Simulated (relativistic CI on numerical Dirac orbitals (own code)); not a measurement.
Th79+: what numerical and physical settings do to a radial Dirac CI calculation

Reference input:

```
atom Th  Z=90  charge=79  electrons=11
nucleus A=232  rms_radius_fm=5.7848
hamiltonian dirac-coulomb  breit=on  qed=on  c_scale=1
orbitals kli  potential=per-configuration
slater_scale 1
correlation none
mixing on
grid step=0.0125 r_max=2
scf mixing=0.4 start=green max_iterations=150 tolerance=2e-08 node_fill=0.05
configurations
  [Ne] 3s
  [Ne] 3p
  [Ne] 3d
  [Ne] 4s
  [Ne] 4p
end
```

Computed lowest total energy -17633.37098 Ha, first excitation 1778358.4 cm⁻¹, 40 SCF steps. Runs with settings changed; * marks those that are bad on purpose:

```tsv
Changed	Outcome	Lowest level	ΔE (Ha)	First excitation (cm⁻¹)	SCF steps	Message
Breit term off	converged	3s 2S_1/2	-25.6	1707747.4	40	
node fill of the KLI weights 0	converged	3s 2S_1/2	0.00578	1778281.2	40	
nuclear radius 6.3633 fm	converged	3s 2S_1/2	2.08	1770449.6	40	
QED terms off	converged	3s 2S_1/2	-23.3	1856260.5	40	
node fill of the KLI weights 50 *	converged	3s 2S_1/2	-0.104	1777042.5	40	
iteration limit 4 *	not converged				4	SCF of 1s2 2s2 2p6 3s did not converge
```
